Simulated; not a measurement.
Results of a calculation; reference values are marked as such.
Q: Code: a radial shooting solver on a logarithmic mesh with Libxc functionals. Model: Dirac Kohn-Sham, PBEsol, spin-unpolarised, spherical densities, finite nucleus; open shells fill j = l - 1/2 first; Fermi nuclear charge, rms radius of each element as measured or else 0.836 A^(1/3) + 0.57 fm. Each species is in its NIST ground configuration. Rank Ir+, Bi+, Os+, Au+, Hg+, Ta+, Tl+, Rn+, W+, Re+, At+, Hf+, Po+, Pb+, Pt+ by radius at which the density is 0.001 e/bohr^3 (bohr), largest first.

A: Hf+ 4.57, Ta+ 4.36, W+ 4.29, Po+ 4.28, At+ 4.28, Rn+ 4.25, Re+ 4.22, Bi+ 4.20, Os+ 4.15, Pb+ 4.13, Ir+ 4.08, Tl+ 3.94, Hg+ 3.89, Pt+ 3.84, Au+ 3.78.

Run times: 30 timed runs behind this took 0.15 to 0.18 s of wall time each (median 0.16 s), on one thread (processor not recorded).
